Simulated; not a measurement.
Results of a calculation; reference values are marked as such.
Task: Isoelectronic series with 57 electrons, each ion in its NIST ground configuration. Code: a radial shooting solver on a logarithmic mesh with Libxc functionals. Model: Dirac Kohn-Sham, LDA (Slater exchange, Perdew-Wang correlation), spin-unpolarised, spherical densities, finite nucleus; open shells are shared between the two j in proportion to 2j + 1; Fermi nuclear charge, rms radius of each element as measured or else 0.836 A^(1/3) + 0.57 fm. Total energies (hartree) and orbital eigenvalues (eV) (* marks an orbital that is empty in some or all of the ions):

ion            configuration  E (hartree)     5p3/2*     5p1/2*
La              [Xe] 5d1 6s2   -8490.7136   -21.6906   -24.2536
Tb8+   [Kr] 4d10 4f7 5s2 5p2  -11692.3783  -128.9188  -135.5990
Tl24+         [Kr] 4d10 4f11  -20024.6142  -595.4797  -631.4994
Ac32+         [Kr] 4d10 4f11  -25255.8230  -948.4574  -1017.096
Bk40+         [Kr] 4d10 4f11  -31303.1396  -1377.838  -1498.753

Estimate the row of Ta16+ ([Kr] 4d10 4f11).

Result: E (hartree) -15522.5083; 5p3/2* -318.9415; 5p1/2* -335.5291.

Timing: 6 timed runs behind this needed 0.16 to 0.21 s of wall time each (median 0.17 s), on one thread (processor not recorded).
